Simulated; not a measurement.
Strength of the Si–H bond: SiH(SiH3)F2 → SiH(SiH2)F2 + H

Species: SiH(SiH3)F2, singlet; SiH(SiH2)F2, doublet; H atom, doublet. 

Shapes, held fixed at every level: PBE0-D4/def2-TZVP. Flexible molecules stand in one conformer, not always the lowest. Programs: an electronic-structure code. The zero-point and thermal change to 298 K, harmonic and unscaled (PBE0-D4/def2-TZVP), is -18.5 kJ/mol.

**Question.** Estimate ΔH(298 K) of this reaction.

**Answer.** The highest level, CCSD(T)/CBS estimate, gives ΔH(298 K) = +374.3 kJ/mol; the levels span +288.5 to +374.3. The column of differences is taken from that level and isn't an error. Hartree–Fock misses the correlation of the pair that is broken and comes out low. No measured value is set beside it here. Open shells run unrestricted unless RO is named. The CBS estimate extrapolates MP2 from def2-TZVPP and def2-QZVPP and adds CCSD(T) − MP2 in the triple-zeta set, cores frozen. Core time is wall time times threads, on shared x86 and Arm servers, and rough.

```tsv
level	kind	ΔH(298 K) (kJ/mol)	less CCSD(T)/CBS estimate	core time (sum over the molecules)
HF/def2-TZVPP	Hartree–Fock	+288.5	-85.8	–
PBE-D4/def2-TZVPP	GGA	+349.6	-24.7	19 s
r2SCAN-D4/def2-TZVPP	meta-GGA	+352.7	-21.6	45 s
r2SCAN0-D4/def2-TZVPP	global hybrid	+354.0	-20.3	49 s
wB97M-V/def2-TZVPP	range-separated hybrid	+373.1	-1.2	93 s
wB97X-V/def2-TZVPP	range-separated hybrid	+374.1	-0.2	71 s
CCSD(T)/def2-TZVPP	coupled cluster or CI	+366.7	-7.6	17 min
CCSD(T)/CBS estimate	coupled cluster or CI	+374.3	0.0	19 min
```

Timing: 21 of the runs behind this (inputs of 7 to 11 atoms) needed 2.4 s to 7 min of wall time each (median 7 s), on 2 to 4 threads of AMD EPYC 7R13 or Intel Xeon Platinum 8488C (where recorded), plus one NVIDIA H100 GPU for one of the runs. Some hosts and some GPUs were shared, and the program was a development build.
